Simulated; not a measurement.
Results of a calculation; reference values are marked as such.
Question: Isoelectronic series with 24 electrons, each ion in its NIST ground configuration. Level of theory: scalar-relativistic Kohn-Sham, r2SCAN, spin-polarised, spherical densities, finite nucleus; open shells are filled with parallel spins first (spin-orbit coupling, left out, can overturn this in heavy ions); meta-GGA in the generalised Kohn-Sham scheme; Fermi nuclear charge, rms radius of each element as measured or else 0.836 A^(1/3) + 0.57 fm (a radial shooting solver on a logarithmic mesh with Libxc functionals). Total energies (hartree) and mean radii <r> (bohr):

ion,configuration,E (hartree),3d down,3d up
Cf74+,[Ar] 3d6,-26936.9842,0.1210,0.1207
No78+,[Ar] 3d6,-29665.8528,0.1152,0.1149
Rf80+,[Ar] 3d6,-31104.5453,0.1125,0.1122
Sg82+,[Ar] 3d6,-32596.6814,0.1099,0.1096
Hs84+,[Ar] 3d6,-34144.7864,0.1074,0.1072
Ds86+,[Ar] 3d6,-35749.6580,0.1050,0.1048

Estimate the row of Fm76+ ([Ar] 3d6).

Answer: E (hartree) -28277.1562; 3d down 0.1180; 3d up 0.1177.

Cost: 7 timed runs behind this needed 0.11 to 0.12 s of wall time each (median 0.12 s), on one thread (processor not recorded).
